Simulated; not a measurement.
The numbers below are computed, except where a source is named.
Species: Cr+. Configuration: [Ar] 3d5 (the NIST ground configuration). Level of theory: Dirac Kohn-Sham, LDA (Slater exchange, Perdew-Wang correlation), spin-unpolarised, spherical densities, finite nucleus; open shells are shared between the two j in proportion to 2j + 1; Fermi nuclear charge, rms radius 3.6452 fm (a radial shooting solver on a logarithmic mesh with Libxc functionals).

Normalised radial functions P(r) = r R(r) (large component), r in bohr:

r,2p3/2,3p1/2,3p3/2
0.005701,0.0130,0.0057,0.0047
0.006479,0.0166,0.0072,0.0060
0.007364,0.0212,0.0090,0.0077
0.008303,0.0266,0.0111,0.0097
0.009437,0.0339,0.0140,0.0123
0.01073,0.0431,0.0176,0.0157
0.01209,0.0539,0.0217,0.0196
0.01374,0.0682,0.0272,0.0248
0.01562,0.0861,0.0341,0.0313
0.01761,0.1068,0.0419,0.0388
0.02002,0.1340,0.0522,0.0486
0.02275,0.1675,0.0648,0.0607
0.02565,0.2056,0.0790,0.0745
0.02916,0.2548,0.0973,0.0923
0.03314,0.3141,0.1192,0.1136
0.03736,0.3800,0.1434,0.1373
0.04246,0.4626,0.1735,0.1668
0.04826,0.5589,0.2083,0.2011
0.05441,0.6623,0.2453,0.2375
0.06185,0.7864,0.2890,0.2808
0.07029,0.9239,0.3365,0.3281
0.07925,1.0631,0.3833,0.3748
0.09007,1.2190,0.4338,0.4255
0.1024,1.3773,0.4819,0.4741
0.1154,1.5214,0.5214,0.5146
0.1312,1.6620,0.5532,0.5477
0.1491,1.7790,0.5686,0.5651
0.1681,1.8576,0.5628,0.5615
0.1911,1.8984,0.5293,0.5308
0.2172,1.8869,0.4624,0.4671
0.2448,1.8243,0.3661,0.3739
0.2783,1.7025,0.2267,0.2379
0.3163,1.5295,0.0525,0.0666
0.3566,1.3312,-0.1361,-0.1199
0.4053,1.0969,-0.3530,-0.3353
0.4606,0.8579,-0.5704,-0.5526
0.5194,0.6464,-0.7584,-0.7416
0.5903,0.4489,-0.9242,-0.9098
0.6709,0.2901,-1.0385,-1.0276
0.7564,0.1792,-1.0896,-1.0826
0.8597,0.0983,-1.0817,-1.0791
0.9771,0.0488,-1.0150,-1.0165
1.102,0.0229,-0.9099,-0.9147
1.252,0.0091,-0.7686,-0.7758
1.423,0.0031,-0.6145,-0.6230
1.605,0.0010,-0.4731,-0.4818
1.824,0.0003,-0.3376,-0.3455
2.073,0.0001,-0.2256,-0.2322
2.337,0.0000,-0.1449,-0.1500
2.656,0.0000,-0.0837,-0.0872
3.019,0.0000,-0.0442,-0.0465
3.404,0.0000,-0.0222,-0.0235
3.869,0.0000,-0.0096,-0.0102
4.397,0.0000,-0.0036,-0.0039
4.957,0.0000,-0.0013,-0.0014
5.634,0.0000,-0.0004,-0.0004

2p3/2: eigenvalue -564.15 eV, 0 radial nodes, <r> = 0.261 bohr, 90 % of the charge inside 0.429 bohr. 3p1/2: eigenvalue -53.132 eV, 1 radial node at r = 0.327 bohr, <r> = 0.963 bohr, 90 % of the charge inside 1.49 bohr. 3p3/2: eigenvalue -52.110 eV, 1 radial node at r = 0.331 bohr, <r> = 0.972 bohr, 90 % of the charge inside 1.51 bohr.

Timing: the calculation behind this took 0.11 s on one thread (processor not recorded).
